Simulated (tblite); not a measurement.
Parent: `[CH2:1]=[CH:2][C:3]#[C:4][SiH2:5][CH3:6]`, C5H8Si.

The geometries are computed with GFN2-xTB (gas phase). One conformer each, not checked by frequencies here.

```json
{"coordinate of the parent": "C1=C2", "value": "1.329 Å"}
{"coordinate of the parent": "C2–C3", "value": "1.410 Å"}
{"coordinate of the parent": "C3≡C4", "value": "1.210 Å"}
{"coordinate of the parent": "C4–Si5", "value": "1.847 Å"}
{"coordinate of the parent": "Si5–C6", "value": "1.899 Å"}
{"coordinate of the parent": "C1–C2–C3", "value": "123.4°"}
{"coordinate of the parent": "C2–C3–C4", "value": "179.5°"}
{"coordinate of the parent": "C3–C4–Si5", "value": "179.8°"}
{"coordinate of the parent": "C4–Si5–C6", "value": "108.3°"}
```

Question: How does the shared frame change in `[CH2:1]=[C:2]([C:3]#[C:4][SiH2:5][CH3:6])[C:7]([Cl:8])([Cl:9])[Cl:10]`, C6H7Cl3Si? Atoms pair as C1 = C1, C2 = C2, C3 = C3, C4 = C4, Si5 = Si5, C6 = C6 (parent first).

Answer: 
```csv
parent,relative,value in the relative,change
C1=C2,C1=C2,1.331 Å,+0.002
C2–C3,C2–C3,1.418 Å,+0.008
C3≡C4,C3≡C4,1.208 Å,-0.002
C4–Si5,C4–Si5,1.854 Å,+0.007
Si5–C6,Si5–C6,1.896 Å,-0.003
C1–C2–C3,C1–C2–C3,122.7°,-0.7
C2–C3–C4,C2–C3–C4,178.6°,-0.9
C3–C4–Si5,C3–C4–Si5,178.5°,-1.3
C4–Si5–C6,C4–Si5–C6,107.1°,-1.2
```

Of the parent's bonds, C2–C3 and C4–Si5 change most and about equally (+0.007 to +0.008 Å). Bonds of the relative outside the shared frame: C2–C7 1.503, C7–Cl8 1.767, C7–Cl9 1.789, C7–Cl10 1.789 Å. Point group C1 → Cs.

Timing: of two timed runs behind this (GFN2-xTB geometry optimisation; inputs of 14 to 17 atoms), the shorter took 1.6 s of wall time and the longer 3.1 s, on one thread of Intel Xeon at 2.5 GHz. The hosts were shared with other jobs, which can slow a run.
